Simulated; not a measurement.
CH$_{4}$FGaOSi. Charge 0, multiplicity 1.

Z-matrix (Å, degrees):
```
Si
O 1 1.660
Ga 1 2.546 2 45.9
C 1 1.900 2 96.1 3 -0.0
H 1 1.486 2 112.5 3 -117.8
H 1 1.486 2 112.5 3 117.8
F 3 1.734 1 163.5 2 0.0
H 4 1.091 1 117.5 2 113.2
H 4 1.091 1 117.5 2 -113.2
```

(1) What are the harmonic wavenumbers in cm⁻¹ at PBE0-D4/def2-TZVP (finite differences of forces, unscaled)? (Best estimate.)

(2) Is this a minimum?

(3) Give the ideal-gas thermochemistry at 298.15 K and 1 bar (rigid rotor, harmonic oscillator; point group Cs, symmetry number 1).

(4) And at 400, 500, 600, 800 and 1000 K?

(5) Rotational constants (cm⁻¹)?

## Answers

(1) Computed: 97, 155, 176, 354, 465, 523, 634, 669, 687, 710, 742, 854, 874, 886, 922, 985, 1381, 2221, 2221, 3102, 3167.

(2) Yes, all 21 modes are real.

(3) Zero-point energy 130.5 kJ/mol; H(298) − E = 150.1 kJ/mol; entropy 340.1 J/(mol·K), of which translation 171.3, rotation 113.1, vibration 55.8; G(298) − E = 48.7 kJ/mol. Modes under 100 cm⁻¹ are hindered rotations or soft bends, so the harmonic entropy is rough.

(4) 
```
T (K)  H − E (kJ/mol)  S (J/mol/K)  G − E (kJ/mol)
  400           161.7        373.4            12.3
  500           174.8        402.7           -26.5
  600           189.2        428.8           -68.1
  800           220.5        473.8          -158.5
 1000           254.4        511.6          -257.2
```

(5) 0.2646, 0.06274, 0.05215.

Wall times of runs on this molecule (9 atoms): PBE0-D4/def2-TZVP relaxation, 26 s; PBE0-D4/def2-TZVP vibrational analysis, 2 min. They ran on 4 threads of AMD EPYC 7B13. The hosts were shared, so the times are rough. The program was a development build.
